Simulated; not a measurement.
The numbers below are computed, except where a source is named.
Lr I, configuration [Rn] 5f14 7s2 7p1 (the NIST ground configuration).

Level of theory: scalar-relativistic Kohn-Sham, PBE, spin-polarised, spherical densities, finite nucleus; open shells are filled with parallel spins first (spin-orbit coupling, left out, can overturn this in heavy ions); Fermi nuclear charge, rms radius 5.95 fm (estimated from 0.836 A^(1/3) + 0.57 fm) (a radial shooting solver on a logarithmic mesh with Libxc functionals).

Energy parts (hartree):
total: -37491.9845
kinetic: 46604.3446
electron-nucleus: -97223.1962
Hartree: 13708.7831
exchange-correlation: -581.9160

Orbitals (lengths in bohr, moments of r in powers of bohr; <r^-3> diverges for s and p1/2; r(90%) holds 90 % of the orbital's charge):
| orbital | occ. | eigenvalue (hartree) | <r> | <r^-3> | r(90%) |
|---|---|---|---|---|---|
| 1s up | 1 | -5650.219 | 0.01143 | - | 0.0215 |
| 1s down | 1 | -5650.219 | 0.01143 | - | 0.0215 |
| 2s up | 1 | -1105.649 | 0.04790 | - | 0.0753 |
| 2s down | 1 | -1105.649 | 0.04790 | - | 0.0753 |
| 2p up | 3 | -875.8278 | 0.04633 | 78120 | 0.0761 |
| 2p down | 3 | -875.8277 | 0.04633 | 78120 | 0.0761 |
| 3s up | 1 | -288.9107 | 0.1241 | - | 0.183 |
| 3s down | 1 | -288.9106 | 0.1241 | - | 0.183 |
| 3p up | 3 | -226.6831 | 0.1312 | 19830 | 0.196 |
| 3p down | 3 | -226.6830 | 0.1312 | 19830 | 0.196 |
| 3d up | 5 | -181.9106 | 0.1201 | 1956 | 0.186 |
| 3d down | 5 | -181.9105 | 0.1201 | 1956 | 0.186 |
| 4s up | 1 | -78.29649 | 0.2658 | - | 0.380 |
| 4s down | 1 | -78.29642 | 0.2658 | - | 0.380 |
| 4p up | 3 | -58.07225 | 0.2917 | 5529 | 0.420 |
| 4p down | 3 | -58.07217 | 0.2917 | 5529 | 0.420 |
| 4d up | 5 | -41.00555 | 0.3012 | 507.7 | 0.444 |
| 4d down | 5 | -41.00547 | 0.3012 | 507.7 | 0.444 |
| 4f up | 7 | -24.08402 | 0.2897 | 117.9 | 0.443 |
| 4f down | 7 | -24.08394 | 0.2897 | 117.9 | 0.443 |
| 5s up | 1 | -18.37530 | 0.5354 | - | 0.754 |
| 5s down | 1 | -18.37515 | 0.5354 | - | 0.754 |
| 5p up | 3 | -11.83152 | 0.6104 | 1463 | 0.866 |
| 5p down | 3 | -11.83141 | 0.6104 | 1463 | 0.866 |
| 5d up | 5 | -5.90340 | 0.7020 | 113.8 | 1.02 |
| 5d down | 5 | -5.90324 | 0.7020 | 113.8 | 1.02 |
| 5f up | 7 | -0.52678 | 0.9898 | 14.73 | 1.57 |
| 5f down | 7 | -0.52631 | 0.9893 | 14.74 | 1.57 |
| 6s up | 1 | -2.69108 | 1.173 | - | 1.67 |
| 6s down | 1 | -2.69035 | 1.173 | - | 1.67 |
| 6p up | 3 | -1.18891 | 1.503 | 217.7 | 2.18 |
| 6p down | 3 | -1.18804 | 1.502 | 217.8 | 2.18 |
| 7s up | 1 | -0.24561 | 3.364 | - | 4.94 |
| 7s down | 1 | -0.23149 | 3.309 | - | 4.87 |
| 7p up | 1 | -0.07789 | 5.140 | 12.53 | 7.71 |
| 7p down | 0 | -0.05676 | 5.113 | 13.01 | 7.65 |

The highest occupied level is 7p up at -2.120 eV. The electron density at the nucleus is 1.782e+07 e/bohr^3 (large components only). The density falls to 0.001 e/bohr^3 at r = 5.29 bohr. Spin moment in Bohr magnetons: 1.

Time and hardware: the calculation behind this took 0.34 s (wall time) on one thread (processor not recorded).
